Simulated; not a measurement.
trans-[CoCl2(en)2]+ (C4H16Cl2CoN4⁺) was relaxed with r2SCAN-D4 (def2-SVP) in these states: charge +1 quintet, charge +1 singlet, charge +1 triplet, charge +2 doublet, neutral doublet. The geometries follow in no particular order.

A:

```csv
atom,x (Å),y (Å),z (Å)
Co1,0.0000,0.0000,0.0000
Cl2,1.9027,0.0481,1.1852
Cl3,-1.9027,-0.0479,-1.1853
N4,0.1118,-1.9559,-0.1036
C5,0.5564,-2.3306,-1.4688
C6,1.6177,-1.3309,-1.8736
N7,1.0383,0.0190,-1.6645
H8,0.8038,-2.2549,0.5940
H9,-0.7825,-2.4087,0.1057
H10,0.9353,-3.3646,-1.5040
H11,-0.3215,-2.2548,-2.1287
H12,2.4985,-1.4117,-1.2183
H13,1.9401,-1.4782,-2.9169
H14,0.3861,0.2513,-2.4231
H15,1.7864,0.7181,-1.6487
N16,-0.1147,1.9558,0.1018
C17,-1.1572,2.3155,1.0946
C18,-1.0168,1.3460,2.2479
N19,-1.0354,-0.0190,1.6662
H20,0.8050,2.2955,0.4080
H21,-0.3372,2.3805,-0.8030
H22,-1.0593,3.3615,1.4268
H23,-2.1331,2.1931,0.6000
H24,-0.0439,1.4733,2.7470
H25,-1.8161,1.4813,2.9942
H26,-1.9948,-0.2917,1.4210
H27,-0.6667,-0.6901,2.3462
```

B:

| atom | x (Å) | y (Å) | z (Å) |
| --- | --- | --- | --- |
| Co1 | 0.0008 | 0.0005 | 0.0012 |
| Cl2 | 1.8413 | 0.2369 | -1.2817 |
| Cl3 | -1.8396 | -0.2359 | 1.2842 |
| N4 | 1.1346 | -1.1226 | 1.4602 |
| C5 | 0.7798 | -2.5472 | 1.2993 |
| C6 | 0.6916 | -2.8754 | -0.1822 |
| N7 | -0.2926 | -1.9782 | -0.8203 |
| H8 | 2.1305 | -0.9750 | 1.2719 |
| H9 | 0.9545 | -0.8174 | 2.4194 |
| H10 | 1.5064 | -3.2136 | 1.7938 |
| H11 | -0.1990 | -2.7004 | 1.7813 |
| H12 | 1.6641 | -2.6989 | -0.6690 |
| H13 | 0.4341 | -3.9389 | -0.3211 |
| H14 | -1.2479 | -2.2758 | -0.6017 |
| H15 | -0.1880 | -2.0009 | -1.8371 |
| N16 | -1.1688 | 1.1164 | -1.4350 |
| C17 | -1.3808 | 2.4690 | -0.8814 |
| C18 | -0.0918 | 2.9529 | -0.2375 |
| N19 | 0.3274 | 1.9847 | 0.7960 |
| H20 | -0.6390 | 1.1632 | -2.3103 |
| H21 | -2.0661 | 0.6717 | -1.6413 |
| H22 | -1.7126 | 3.1849 | -1.6521 |
| H23 | -2.1788 | 2.3954 | -0.1254 |
| H24 | 0.7126 | 3.0032 | -0.9888 |
| H25 | -0.2302 | 3.9661 | 0.1756 |
| H26 | -0.2436 | 2.0876 | 1.6400 |
| H27 | 1.3012 | 2.1476 | 1.0618 |

C:

```csv
atom,x (Å),y (Å),z (Å)
Co1,0.000,0.001,-0.001
Cl2,-0.067,-1.594,-1.918
Cl3,0.069,1.582,1.928
N4,-1.224,-1.227,0.966
C5,-2.547,-0.583,1.006
C6,-2.775,0.049,-0.353
N7,-1.636,0.945,-0.609
H8,-1.229,-2.060,0.364
H9,-0.927,-1.483,1.911
H10,-3.362,-1.285,1.260
H11,-2.494,0.201,1.780
H12,-2.749,-0.727,-1.137
H13,-3.751,0.567,-0.392
H14,-1.663,1.771,0.003
H15,-1.632,1.240,-1.588
N16,1.219,1.128,-1.088
C17,2.564,0.999,-0.505
C18,2.758,-0.462,-0.150
N19,1.641,-0.844,0.729
H20,1.168,0.688,-2.016
H21,0.957,2.113,-1.158
H22,3.364,1.353,-1.181
H23,2.571,1.612,0.412
H24,2.671,-1.083,-1.058
H25,3.748,-0.632,0.310
H26,1.726,-0.408,1.656
H27,1.600,-1.861,0.827
```

D:

```tsv
atom	x (Å)	y (Å)	z (Å)
Co1	0.000	0.000	0.000
Cl2	2.169	0.096	-0.164
Cl3	-2.169	-0.096	0.164
N4	-0.043	-1.525	-1.282
C5	-0.515	-1.042	-2.612
C6	0.136	0.301	-2.840
N7	-0.159	1.129	-1.634
H8	0.912	-1.898	-1.359
H9	-0.645	-2.290	-0.952
H10	-0.251	-1.767	-3.399
H11	-1.611	-0.961	-2.572
H12	1.229	0.214	-2.929
H13	-0.245	0.796	-3.748
H14	-1.123	1.485	-1.678
H15	0.468	1.943	-1.605
N16	0.015	1.524	1.284
C17	-0.207	1.010	2.667
C18	0.585	-0.270	2.785
N19	0.187	-1.128	1.632
H20	0.936	1.980	1.220
H21	-0.694	2.231	1.053
H22	0.107	1.761	3.410
H23	-1.286	0.833	2.790
H24	1.668	-0.086	2.710
H25	0.389	-0.790	3.737
H26	-0.725	-1.567	1.817
H27	0.871	-1.884	1.504
```

E:

Cartesian coordinates in Å:
```
Co -0.013 -0.006 0.001
Cl -2.013 -0.976 0.218
Cl 1.993 0.966 -0.216
N -0.110 -0.236 -2.178
C 0.800 -1.355 -2.479
C 0.615 -2.412 -1.408
N 0.841 -1.787 -0.083
H -1.074 -0.477 -2.427
H 0.153 0.593 -2.715
H 0.629 -1.789 -3.479
H 1.829 -0.963 -2.452
H -0.418 -2.794 -1.414
H 1.300 -3.262 -1.564
H 1.843 -1.637 0.082
H 0.477 -2.391 0.659
N 0.128 0.245 2.176
C -0.139 1.675 2.408
C -1.260 2.100 1.478
N -0.867 1.774 0.086
H -0.598 -0.333 2.608
H 1.026 -0.021 2.587
H -0.406 1.896 3.455
H 0.783 2.229 2.169
H -2.179 1.535 1.695
H -1.479 3.175 1.584
H -0.174 2.446 -0.262
H -1.686 1.805 -0.528
```

**Question.** Judge from the bond lengths which geometry belongs to which state (an estimate).

**Answer.** A is the charge +1 singlet (Co1–Cl3 2.242 Å, Co1–Cl2 2.242 Å, Co1–N16 1.962 Å); B is the charge +1 quintet (Co1–Cl3 2.256 Å, Co1–Cl2 2.256 Å, Co1–N16 2.162 Å); C is the neutral doublet (Co1–Cl3 2.495 Å, Co1–Cl2 2.495 Å, Co1–N16 1.984 Å); D is the charge +2 doublet (Co1–Cl3 2.177 Å, Co1–Cl2 2.177 Å, Co1–N16 1.993 Å); E is the charge +1 triplet (Co1–Cl3 2.240 Å, Co1–Cl2 2.233 Å, Co1–N16 2.194 Å).

The restricted singlet is unstable towards broken spin symmetry in Hartree–Fock (as tested in another run); at r2SCAN-D4/def2-SVP this wasn't settled. At PBE0-D4/def2-TZVP a singlet lies 0.96 eV below the charge +1 quintet. At PBE0-D4/def2-TZVP a singlet lies 0.76 eV below the charge +1 triplet. The name describes the singlet; other states may take another shape.

Time and hardware: 5 timed runs behind this (r2SCAN-D4/def2-SVP relaxation; inputs of 27 atoms) took 19 to 85 s of wall time each (median 25 s), on one NVIDIA H100 GPU, with 2 threads of AMD EPYC 7R13. Launch command: `dft run in.yaml --threads 2 --pin off --events-out ev --progress --plain --max-ram 22528MiB --backend cuda --devices 0, --max-vram 18GiB`. The hosts and some GPUs were shared with other jobs. The program was a development build.
